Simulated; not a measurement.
All-electron atom: Yb12+ in [Kr] 4d10 4f(5/2: 5, 7/2: 4) 5s2 5p(1/2: 1, 3/2: 0) (not the ground configuration).

Calculated with a radial shooting solver on a logarithmic mesh with Libxc functionals: Dirac Kohn-Sham, PBE, spin-unpolarised, spherical densities, finite nucleus; Fermi nuclear charge, rms radius 5.3108 fm.

Energy parts (eV):
| part | energy |
|---|---|
| total | -381734.52 |
| kinetic | 424146.21 |
| electron-nucleus | -933257.84 |
| Hartree | 135136.37 |
| exchange-correlation | -7759.26 |

Orbitals (lengths in bohr, moments of r in powers of bohr):
| orbital | occ. | eigenvalue (eV) | <1/r> |
|---|---|---|---|
| 1s1/2 | 2 | -61403.84 | 80.61 |
| 2s1/2 | 2 | -10608.64 | 19.46 |
| 2p1/2 | 2 | -10131.54 | 19.44 |
| 2p3/2 | 4 | -9084.622 | 16.69 |
| 3s1/2 | 2 | -2589.618 | 7.135 |
| 3p1/2 | 2 | -2378.815 | 7.051 |
| 3p3/2 | 4 | -2156.573 | 6.346 |
| 3d3/2 | 4 | -1797.306 | 6.233 |
| 3d5/2 | 6 | -1748.774 | 6.063 |
| 4s1/2 | 2 | -708.3855 | 3.015 |
| 4p1/2 | 2 | -622.6045 | 2.911 |
| 4p3/2 | 4 | -570.8369 | 2.671 |
| 4d3/2 | 4 | -429.0243 | 2.470 |
| 4d5/2 | 6 | -419.3156 | 2.413 |
| 5s1/2 | 2 | -261.5864 | 1.323 |
| 4f5/2 | 5 | -242.9988 | 2.047 |
| 4f7/2 | 4 | -241.1772 | 2.027 |
| 5p1/2 | 1 | -231.8912 | 1.243 |
| 5p3/2 | 0 | -220.3321 | 1.170 |

The highest occupied level is 5p1/2 at -231.89 eV. The density falls to 0.001 e/bohr^3 at r = 2.16 bohr. The electron density at the nucleus is 1.027e+06 e/bohr^3. Summed over all electrons, <r^2> = 14.21 bohr^2, which gives a Langevin (diamagnetic) susceptibility term of -11.3 x 10^-6 cm^3/mol.

Run time: the calculation behind this needed 0.2 s (wall time) on one thread (processor not recorded).
